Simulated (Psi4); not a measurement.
C$_{3}$H$_{12}$GaN, charge +1, doublet, at a GFN2-xTB geometry (such geometries of metal compounds can be far from the true shape) (a state made from the parent by changing its charge; the spin is typed, not shown lowest), with bond 3-2 at 1.6 times its length; B3LYP/STO-3G (Psi4).

The Psi4 input:
```
memory 2 GB

molecule {
1 2
  Ga   -0.12761066    0.06791887    0.10556535
  C     0.09846380    2.11743806   -0.15772652
  H     1.71154295    2.57274360    0.32743743
  H    -0.63499817    2.62854333    0.46604024
  H    -0.07419232    2.35843155   -1.20721581
  C     0.47057043   -0.72886457    1.93691320
  H     1.45108753   -0.32414651    2.18851695
  H     0.50517334   -1.81505422    1.84998325
  H    -0.26012447   -0.43625862    2.69065837
  C    -1.80663314   -0.82594036   -0.74716333
  H    -2.68370503   -0.51417658   -0.18039539
  H    -1.69083510   -1.90863866   -0.69301676
  H    -1.89089646   -0.49196369   -1.78154306
  N     1.47170395   -0.69824946   -1.22470485
  H     1.51099486   -1.71946812   -1.23639879
  H     2.39805141   -0.37325413   -0.94028634
  H     1.34240269   -0.39955609   -2.19357585
}

set basis sto-3g
set reference uks
set dft_radial_scheme becke

energy('b3lyp')
print_variables()
```

The log (banner, timings and long lists left out):

```
   => Loading Basis Set <=

    Name: STO-3G
    Role: ORBITAL
    Keyword: BASIS

         ---------------------------------------------------------
                                   SCF
               by Justin Turney, Rob Parrish, Andy Simmonett
                          and Daniel G. A. Smith
                              UKS Reference
         ---------------------------------------------------------

  ==> Geometry <==

    Molecular point group: c1
    Full point group: C1

    Geometry (in Angstrom), charge = 1, multiplicity = 2:

       Center              X                  Y                   Z               Mass
    ------------   -----------------  -----------------  -----------------  -----------------
         GA          -0.117377589159     0.058537284655     0.091861984155    68.925573500000
         C            0.108696870841     2.108056474655    -0.171429885845    12.000000000000
         H            1.721776020841     2.563362014655     0.313734064155     1.007825032230
         H           -0.624765099159     2.619161744655     0.452336874155     1.007825032230
         H           -0.063959249159     2.349049964655    -1.220919175845     1.007825032230
         C            0.480803500841    -0.738246155345     1.923209834155    12.000000000000
         H            1.461320600841    -0.333528095345     2.174813584155     1.007825032230
         H            0.515406410841    -1.824435805345     1.836279884155     1.007825032230
         H           -0.249891399159    -0.445640205345     2.676955004155     1.007825032230
         C           -1.796400069159    -0.835321945345    -0.760866695845    12.000000000000
         H           -2.673471959159    -0.523558165345    -0.194098755845     1.007825032230
         H           -1.680602029159    -1.918020245345    -0.706720125845     1.007825032230
         H           -1.880663389159    -0.501345275345    -1.795246425845     1.007825032230
         N            1.481937020841    -0.707631045345    -1.238408215845    14.003074004430
         H            1.521227930841    -1.728849705345    -1.250102155845     1.007825032230
         H            2.408284480841    -0.382635715345    -0.953989705845     1.007825032230
         H            1.352635760841    -0.408937675345    -2.207279215845     1.007825032230

  Running in c1 symmetry.

  Rotational constants: A =      0.08343  B =      0.08158  C =      0.07919 [cm^-1]
  Rotational constants: A =   2501.15845  B =   2445.56704  C =   2374.03456 [MHz]
  Nuclear repulsion =  380.039558625123732

  Charge       = 1
  Multiplicity = 2
  Electrons    = 67
  Nalpha       = 34
  Nbeta        = 33

  ==> Algorithm <==

  SCF Algorithm Type is DF.
  DIIS enabled.
  MOM disabled.
  Fractional occupation disabled.
  Guess Type is SAD.
  Energy threshold   = 1.00e-06
  Density threshold  = 1.00e-06
  Integral threshold = 1.00e-12

  ==> Primary Basis <==

  Basis Set: STO-3G
    Blend: STO-3G
    Number of shells: 32
    Number of basis functions: 50
    Number of Cartesian functions: 51
    Spherical Harmonics?: true
    Max angular momentum: 2

  ==> DFT Potential <==

   => LibXC <=

    Version 7.1.2
    S. Lehtola, C. Steigemann, M. J. T. Oliveira, and M. A. L. Marques,  SoftwareX 7, 1–5 (2018) (10.1016/j.softx.2017.11.002)

   => Composite Functional: B3LYP <=

    B3LYP Hyb-GGA Exchange-Correlation Functional

    P. J. Stephens, F. J. Devlin, C. F. Chabalowski, and M. J. Frisch,  J. Phys. Chem. 98, 11623 (1994) (10.1021/j100096a001)

    Deriv               =              1
    GGA                 =           TRUE
    Meta                =          FALSE

    Exchange Hybrid     =           TRUE
    MP2 Hybrid          =          FALSE

   => Exchange Functionals <=

    0.0800   Slater exchange
    0.7200         Becke 88

   => Exact (HF) Exchange <=

    0.2000               HF

   => Correlation Functionals <=

    0.1900   Vosko, Wilk & Nusair (VWN5_RPA)
    0.8100   Lee, Yang & Parr

   => LibXC Density Thresholds  <==

    XC_HYB_GGA_XC_B3LYP:  1.00E-15

   => Molecular Quadrature <=

    Radial Scheme          =          BECKE
    Pruning Scheme         =           NONE
    Nuclear Scheme         =       TREUTLER

    Blocking Scheme        =         OCTREE
    BS radius alpha        =              1
    Pruning alpha          =              1
    Radial Points          =             75
    Spherical Points       =            302
    Total Points           =         320485
    Total Blocks           =           2381
    Max Points             =            256
    Max Functions          =             48
    Weights Tolerance      =       1.00E-15

   => Loading Basis Set <=

    Name: (STO-3G AUX)
    Role: JKFIT
    Keyword: DF_BASIS_SCF

  ==> Integral Setup <==

  SCF_SUBTYPE=INCORE selected. In-core MEM_DF algorithm will be used.
  Using in-core AOs.

  ==> MemDFJK: Density-Fitted J/K Matrices <==

    J tasked:                   Yes
    K tasked:                   Yes
    wK tasked:                   No
    Algorithm:                 Core
    Schwarz Cutoff:           1E-12
    Mask sparsity (%):       2.0800
    Fitting Condition:        1E-10

   => Auxiliary Basis Set <=

  Basis Set: (STO-3G AUX)
    Blend: DEF2-UNIVERSAL-JKFIT
    Number of shells: 232
    Number of basis functions: 784
    Number of Cartesian functions: 971
    Spherical Harmonics?: true
    Max angular momentum: 5

  Minimum eigenvalue in the overlap matrix is 2.3735494833E-01.
  Reciprocal condition number of the overlap matrix is 1.0058538321E-01.
    Using symmetric orthogonalization.

  ==> Pre-Iterations <==

  SCF Guess: Superposition of Atomic Densities via on-the-fly atomic UHF (no occupation information).

   -------------------------
    Irrep   Nso     Nmo
   -------------------------
     A         50      50
   -------------------------
    Total      50      50
   -------------------------

  ==> Iterations <==

                           Total Energy        Delta E     RMS |[F,P]|

   @DF-UKS iter SAD: -2071.72474306761433   -2.07172e+03   0.00000e+00
   @DF-UKS iter   1: -2074.93337693518151   -3.20863e+00   1.86563e-02 ADIIS/DIIS
   @DF-UKS iter   2: -2016.87948676089763    5.80539e+01   9.79769e-02 ADIIS/DIIS
   @DF-UKS iter   3: -2070.64330355545553   -5.37638e+01   4.46074e-02 ADIIS/DIIS
   @DF-UKS iter   4: -2075.74342775424793   -5.10012e+00   8.65213e-03 ADIIS/DIIS
   @DF-UKS iter   5: -2076.07122389560254   -3.27796e-01   5.32754e-03 ADIIS/DIIS
   @DF-UKS iter   6: -2076.13349206194607   -6.22682e-02   3.03274e-03 ADIIS/DIIS
   @DF-UKS iter   7: -2076.13571568892075   -2.22363e-03   2.84865e-03 ADIIS/DIIS
   @DF-UKS iter   8: -2076.13860211888914   -2.88643e-03   2.38478e-03 ADIIS/DIIS
   @DF-UKS iter   9: -2076.14676586293353   -8.16374e-03   1.58980e-03 ADIIS/DIIS
   @DF-UKS iter  10: -2076.15257784477990   -5.81198e-03   6.39490e-04 ADIIS/DIIS
   @DF-UKS iter  11: -2076.15399329088405   -1.41545e-03   1.05938e-04 ADIIS/DIIS
   @DF-UKS iter  12: -2076.15407223443799   -7.89436e-05   5.12130e-05 DIIS
   @DF-UKS iter  13: -2076.15411695058128   -4.47161e-05   4.75670e-05 DIIS
   @DF-UKS iter  14: -2076.15417562363245   -5.86731e-05   4.09363e-05 DIIS
   @DF-UKS iter  15: -2076.15434216694257   -1.66543e-04   3.90140e-05 DIIS
   @DF-UKS iter  16: -2076.15440896724431   -6.68003e-05   1.92927e-05 DIIS
   @DF-UKS iter  17: -2076.15442423693548   -1.52697e-05   1.67383e-05 DIIS
   @DF-UKS iter  18: -2076.15443030948200   -6.07255e-06   1.24684e-05 DIIS
   @DF-UKS iter  19: -2076.15443239699107   -2.08751e-06   7.21688e-06 DIIS
   @DF-UKS iter  20: -2076.15443332403993   -9.27049e-07   6.33621e-06 DIIS
   @DF-UKS iter  21: -2076.15443407379644   -7.49757e-07   8.39689e-06 DIIS
   @DF-UKS iter  22: -2076.15443436230316   -2.88507e-07   1.54427e-06 DIIS
   @DF-UKS iter  23: -2076.15443437813974   -1.58366e-08   7.41406e-07 DIIS
  Energy and wave function converged.

  ==> Post-Iterations <==

   Electrons on quadrature grid:
      Nalpha   =   34.0000055122 ; deviation = 5.512e-06
      Nbeta    =   33.0000052824 ; deviation = 5.282e-06
      Ntotal   =   67.0000107946 ; deviation = 1.079e-05

   @Spin Contamination Metric:   6.732428342E-03
   @S^2 Expected:                7.500000000E-01
   @S^2 Observed:                7.567324283E-01
   @S   Expected:                5.000000000E-01
   @S   Observed:                5.000000000E-01

    Orbital Energies [Eh]
    ---------------------

    Alpha Occupied:

[...]
      34A     -0.400689

    Alpha Virtual:

[...]
      50A      0.327749

    Beta Occupied:

[...]
    Beta Virtual:

[...]
    Final Occupation by Irrep:
              A
    DOCC [    33 ]
    SOCC [     1 ]
    NA   [    34 ]
    NB   [    33 ]

  @DF-UKS Final Energy: -2076.15443437813974

   => Energetics <=

    Nuclear Repulsion Energy =            380.0395586251237319
    One-Electron Energy =               -3630.7174691482973685
    Two-Electron Energy =                1256.7723854674802624
    DFT Exchange-Correlation Energy =     -82.2489093224465933
    Empirical Dispersion Energy =           0.0000000000000000
    VV10 Nonlocal Energy =                  0.0000000000000000
    Total Energy =                      -2076.1544343781397401

  UHF NO Occupations:
  HONO-2 :   32  A 1.9998494
  HONO-1 :   33  A 1.9968504
  HONO-0 :   34  A 1.0000000
  LUNO+0 :   35  A 0.0031496
  LUNO+1 :   36  A 0.0001506
  LUNO+2 :   37  A 0.0000389
  LUNO+3 :   38  A 0.0000214

Computation Completed

Properties will be evaluated at   0.000000,   0.000000,   0.000000 [a0]

Properties computed using the SCF density matrix

 Multipole Moments:

 ------------------------------------------------------------------------------------
     Multipole            Electronic (a.u.)      Nuclear  (a.u.)        Total (a.u.)
 ------------------------------------------------------------------------------------

 L = 1.  Multiply by 2.5417464519 to convert [e a0] to [Debye]
 Dipole X            :         -0.9373747            2.4580684            1.5206937
 Dipole Y            :          0.2990872           -0.8828959           -0.5838088
 Dipole Z            :          0.1225848           -1.4170917           -1.2945069
 Magnitude           :                                                    2.0806465

 ------------------------------------------------------------------------------------

  Variable Map:
  ----------------------------------------------------------------------------
[...]
  Array Variable Map:
  ----------------------------------------------------------------------------
[...]
[...]
```
